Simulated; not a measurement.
Species: Rn+. Configuration: [Xe] 4f14 5d9 6s2 6p6 (not the ground configuration).

Method: scalar-relativistic Kohn-Sham, LDA (Slater exchange, Perdew-Wang correlation), spin-polarised, spherical densities, finite nucleus; open shells are filled with parallel spins first (spin-orbit coupling, left out, can overturn this in heavy ions); Fermi nuclear charge, rms radius 5.6915 fm; computed with a radial shooting solver on a logarithmic mesh with Libxc functionals.

Energy parts (Ry):
total: -47066.4638
kinetic: 53916.4582
electron-nucleus: -117972.3181
Hartree: 17802.6474
exchange-correlation: -813.2513

Orbitals (lengths in bohr, moments of r in powers of bohr; <r^-3> diverges for s and p1/2):
orbital  occ.  eigenvalue (Ry)  <r^-3>   <1/r>      <r>       <r^4>
1s up       1        -7239.139       -   109.1  0.01505   2.790e-07
1s down     1        -7239.139       -   109.1  0.01505   2.790e-07
2s up       1        -1319.512       -   25.68  0.06330  0.00003943
2s down     1        -1319.501       -   25.68  0.06330  0.00003943
2p up       3        -1120.074   35820   22.17  0.05801  0.00003378
2p down     3        -1120.064   35820   22.17  0.05801  0.00003378
3s up       1        -324.5306       -   9.507   0.1633    0.001403
3s down     1        -324.5247       -   9.507   0.1633    0.001403
3p up       3        -268.1104    8460   8.502   0.1660    0.001601
3p down     3        -268.1042    8460   8.502   0.1660    0.001601
3d up       5        -213.8248   994.9   7.948   0.1506    0.001229
3d down     5        -213.8163   994.9   7.948   0.1506    0.001229
4s up       1        -78.23069       -   4.123   0.3569     0.02966
4s down     1        -78.21970       -   4.123   0.3569     0.02966
4p up       3        -59.74226    2142   3.679   0.3819     0.04024
4p down     3        -59.73122    2142   3.679   0.3819     0.04022
4d up       5        -39.38271   225.7   3.318   0.3989     0.05236
4d down     5        -39.36993   225.7   3.318   0.3989     0.05231
4f up       7        -17.17447   48.05   2.952   0.4070     0.07163
4f down     7        -17.15989   48.07   2.953   0.4068     0.07143
5s up       1        -16.00283       -   1.799   0.7666      0.6116
5s down     1        -15.95109       -   1.801   0.7662      0.6108
5p up       3        -10.55329   454.7   1.554   0.8660       1.029
5p down     3        -10.49564   455.4   1.555   0.8658       1.030
5d up       5         -4.49417   35.97   1.242    1.059       2.568
5d down     4         -4.43723   35.91   1.240    1.060       2.593
6s up       1         -2.44981       -  0.7283    1.787       18.81
6s down     1         -2.42752       -  0.7249    1.794       19.11
6p up       3         -1.28378   60.01  0.5658    2.262       51.48
6p down     3         -1.27295   59.09  0.5627    2.272       52.43

The highest occupied level is 6p down at -17.319 eV. The spin density at the nucleus is -0.611 e/bohr^3 (1s -0.391, 2s -1.533, 3s -0.106, 4s 0.928, 5s -7.436, 6s 7.927). Spin moment in Bohr magnetons: 1.

The run behind this took 0.23 s on one thread (processor not recorded).
